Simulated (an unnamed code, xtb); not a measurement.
# Two structures of CHAlNSe

Structure X: `N#[C][AlH][Se]`, a doublet. Structure Y: a doublet given by its coordinates. Both are isolated molecules in the gas phase, relaxed with PBE0-D3(BJ)/def2-SVP.

X (Å):

```xyz
5

C    -0.7479   -1.4241    1.4961
Al    0.1512   -2.3615    2.9341
N    -1.2915   -0.8645    0.6350
Se   -1.1434   -3.8731    4.0709
H     1.6615   -2.0909    3.2813
```

Y (Å):

```yaml
atoms:
  - { symbol: C, position_ang: [-1.3175, -3.2468, 0.6533] }
  - { symbol: Al, position_ang: [-0.1374, -1.7649, 2.9719] }
  - { symbol: N, position_ang: [-0.8531, -2.6614, 1.5684] }
  - { symbol: Se, position_ang: [2.0655, -2.2141, 3.4280] }
  - { symbol: H, position_ang: [-1.0099, -0.7521, 3.7966] }
```

Close contacts (Å): C1–N3 1.18, Al2–N3 1.81, Al2–Se4 2.29, Al2–H5 1.57.

Runs give these differences E(Y) − E(X): GFN2-xTB −5.42 kcal/mol; HF/STO-3G −2.58 kcal/mol (at GFN2-xTB geometries); r2SCAN-D4/def2-SVP −1.95 kcal/mol (at GFN2-xTB geometries).

Question: Estimate E(Y) − E(X) at the level CCSD(T)/def2-SVP + ΔMP2/def2-TZVPP.

Answer: Too close to call at this level: CCSD(T)/def2-SVP + ΔMP2/def2-TZVPP gives E(Y) − E(X) = −0.55 kcal/mol.

How the difference moves with the method:

```
                             level              geometry  E(Y) − E(X) (kcal/mol)  departure from the last row (kcal/mol)  job, with rough time for the two
                          GFN2-xTB              GFN2-xTB                     −5.42                                   −4.87                      optimisation
                         HF/STO-3G              GFN2-xTB                     −2.58                                   −2.03               single point, 2.9 s
                r2SCAN-D4/def2-SVP              GFN2-xTB                     −1.95                                   −1.40                single point, 13 s
              PBE0-D3(BJ)/def2-SVP  PBE0-D3(BJ)/def2-SVP                     −0.61                                   −0.06             optimisation, 1.7 min
                       HF/def2-SVP  PBE0-D3(BJ)/def2-SVP                     −8.00                                   −7.45           part of the CCSD(T) run
                      MP2/def2-SVP  PBE0-D3(BJ)/def2-SVP                     +2.83                                   +3.38           part of the CCSD(T) run
                  CCSD(T)/def2-SVP  PBE0-D3(BJ)/def2-SVP                     −0.04                                   +0.51                      single point
CCSD(T)/def2-SVP + ΔMP2/def2-TZVPP  PBE0-D3(BJ)/def2-SVP                     −0.55                                                       single point, 2 min
```

The largest departure from CCSD(T)/def2-SVP + ΔMP2/def2-TZVPP is that of HF/def2-SVP, 7.45 kcal/mol. The last row adds to CCSD(T) the change of the MP2 difference between the two basis sets, here −0.51 kcal/mol.

With harmonic frequencies from PBE0-D3(BJ)/def2-SVP (ideal gas, rigid rotor, one conformer each, 298.15 K, 1 atm): the zero-point term adds −0.16 kcal/mol; ΔH is −0.67 and ΔG −0.70 kcal/mol.

Open shells are spin-unrestricted. The correlated steps freeze 16 core orbitals; the filled d shell of Se is correlated, in a basis made for valence electrons. Codes used: unnamed code, xtb 6.7.1; the last row on 1 thread of Arm Neoverse V1 on a shared host.
